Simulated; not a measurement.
## Which is lower?

The two ends of one reaction step of CH$_{4}$BFO$_{2}$, singlet (PBE0-D4/def2-TZVP).

A:

```
9
angstrom
B -0.7795 0.4567 -0.5835
O -0.0230 -0.5443 -0.0749
C 1.0496 -0.3104 0.8171
O -1.8001 0.1977 -1.4360
H -1.8948 -0.7414 -1.6098
F -0.5510 1.7311 -0.2668
H 0.8566 -0.8447 1.7493
H 1.1734 0.7528 1.0310
H 1.9689 -0.6974 0.3736
```

B:

| atom | x (Å) | y (Å) | z (Å) |
| --- | --- | --- | --- |
| B1 | -0.9721 | 0.8088 | -0.9192 |
| O2 | -0.4706 | -0.3421 | 0.1344 |
| C3 | 0.8368 | -0.3983 | 0.7297 |
| O4 | -1.6978 | 0.3575 | -1.8167 |
| H5 | -0.7320 | -1.1567 | -0.3169 |
| F6 | -0.4049 | 1.9242 | -0.4546 |
| H7 | 0.8319 | -1.1508 | 1.5167 |
| H8 | 1.0190 | 0.5859 | 1.1513 |
| H9 | 1.5897 | -0.6285 | -0.0250 |

Program: an electronic-structure code. Basis: def2-TZVPP. Cores are frozen in the correlated methods. B3LYP uses VWN-RPA correlation.

**Question.** Which structure is lower at CCSD(T), and by how much? (An estimate is asked for; the value comes from the calculation.)

**Answer.** Computed: A, by 2.005 eV (electronic energy, against the other). By their contacts, A is CH₄BFO₂ ([CH3][O][B]([OH])[F]) and B is CH₄BFO₂ ([CH3][OH][B]([O])[F]).

All methods give the same order:

```json
{"method": "SPW92", "E(B) − E(A) (eV)": "1.970"}
{"method": "PBE-D4", "E(B) − E(A) (eV)": "1.883"}
{"method": "BLYP-D4", "E(B) − E(A) (eV)": "1.831"}
{"method": "r2SCAN-D4", "E(B) − E(A) (eV)": "1.997"}
{"method": "B97M-V", "E(B) − E(A) (eV)": "2.032"}
{"method": "PBE0-D4", "E(B) − E(A) (eV)": "2.031"}
{"method": "B3LYP-D4", "E(B) − E(A) (eV)": "1.963"}
{"method": "r2SCAN0-D4", "E(B) − E(A) (eV)": "2.095"}
{"method": "BHLYP-D4", "E(B) − E(A) (eV)": "2.120"}
{"method": "CAM-B3LYP-D4", "E(B) − E(A) (eV)": "2.021"}
{"method": "wB97X-V", "E(B) − E(A) (eV)": "2.027"}
{"method": "wB97M-V", "E(B) − E(A) (eV)": "1.994"}
{"method": "B2PLYP", "E(B) − E(A) (eV)": "1.967"}
{"method": "PBE-QIDH", "E(B) − E(A) (eV)": "2.078"}
{"method": "RPA on PBE", "E(B) − E(A) (eV)": "1.959"}
{"method": "HF", "E(B) − E(A) (eV)": "2.270"}
{"method": "MP2", "E(B) − E(A) (eV)": "1.966"}
{"method": "CCSD", "E(B) − E(A) (eV)": "2.059"}
{"method": "CCSD(T)", "E(B) − E(A) (eV)": "2.005"}
```

The T1 diagnostic stays at or below 0.014.

Labels in which every atom is bracketed show which atoms are joined, not bond orders.

For scale, one of the runs: CCSD(T)/def2-TZVPP, 211 basis functions, launched by `dft run in.yaml --threads 4 --pin off --events-out ev --progress --plain --max-ram 9574MiB`. Hardware: 4 CPU threads of an Intel Xeon, shared host. Wall time 110 s; peak host memory 3.3 GiB.
